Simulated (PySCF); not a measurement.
# Bond curve of HAt

Set-up: basis H def2-SVPD, At def2-SVPD with ECP60; scalar-relativistic core potentials; PySCF 2.14. Energies in eV from H + At in their ground configurations at the same level. State: ¹Σ⁺ (singlet), closed shell.

Curves on a restricted Hartree–Fock reference rise too fast on stretching and do not dissociate correctly.

```csv
R (Å),RHF-CCSD(T)
1.537,-2.648
1.605,-2.859
1.657,-2.936
1.708,-2.958
1.759,-2.936
1.828,-2.854
1.913,-2.693
2.015,-2.446
```

Problem. Put a parabola through the three lowest points of the RHF-CCSD(T) curve and estimate Re, k and ωe (reduced mass 1.003 u; 1 eV/Å² = 0.16022 mdyn/Å; ωe = 1302.8·√(k/μ) cm⁻¹).

Solution. Through R = 1.657, 1.708, 1.759 Å the second-order coefficient is 8.46 eV/Å², so Re ≈ 1.708 Å, k ≈ 2.71 mdyn/Å and ωe ≈ 2142 cm⁻¹. A polynomial fit of higher order to the unrounded RHF-CCSD(T) energies gives Re = 1.706 Å, k = 2.68 mdyn/Å, ωe = 2129 cm⁻¹; anharmonicity and rounding make the difference.

The higher-order fit for each curve: RHF-CCSD(T): Re = 1.706 Å, ωe = 2129 cm⁻¹, De = 2.96 eV.

Correlated steps freeze 4 core orbitals. Correlated levels converge slowly with the basis: in double zeta they bind strong bonds too weakly, by up to about 1 eV, and carry superposition errors of some tenths. Spin–orbit coupling is left out, which matters for elements this heavy, above all for dissociation energies. Where the molecule has an RHF reference, its open-shell atoms are computed with UHF.
